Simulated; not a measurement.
All-electron atom: the uranium ion U+ in [Rn] 5f3 7s2 (the NIST ground configuration). Calculated with a radial shooting solver on a logarithmic mesh with Libxc functionals: scalar-relativistic Kohn-Sham, PBE, spin-polarised, spherical densities, finite nucleus; open shells are filled with parallel spins first (spin-orbit coupling, left out, can overturn this in heavy ions); Fermi nuclear charge, rms radius 5.8571 fm.

Unscreened Slater integrals over Kohn-Sham orbitals (cm^-1). They are taken over the spin-up orbitals.

| integral | value |
|---|---|
| F0(7s,7s) | 53880 |
| F0(7s,5f) | 67146 |
| G3(7s,5f) | 5151.0 |
| F0(7s,6p) | 65498 |
| G1(7s,6p) | 6683.4 |
| F0(7s,6s) | 67078 |
| G0(7s,6s) | 2858.4 |
| F0(5f,5f) | 139310 |
| F2(5f,5f) | 68171 |
| F4(5f,5f) | 44010 |
| F6(5f,5f) | 32114 |
| F0(5f,6p) | 119660 |
| F2(5f,6p) | 55647 |
| G2(5f,6p) | 40516 |
| G4(5f,6p) | 29318 |
| F0(5f,6s) | 135690 |
| G3(5f,6s) | 45590 |
| F0(6p,6p) | 109810 |
| F2(6p,6p) | 60080 |
| F0(6p,6s) | 119750 |
| G1(6p,6s) | 74800 |
| F0(6s,6s) | 134420 |

Derived for the open shells (J is the average intra-shell exchange parameter used in DFT+U). 5f: F4/F2 = 0.646, F6/F2 = 0.471, J = (286 F2 + 195 F4 + 250 F6)/6435 = 5611 cm^-1.

Time and hardware: the calculation behind this took 0.37 s (wall time) on one thread (processor not recorded).
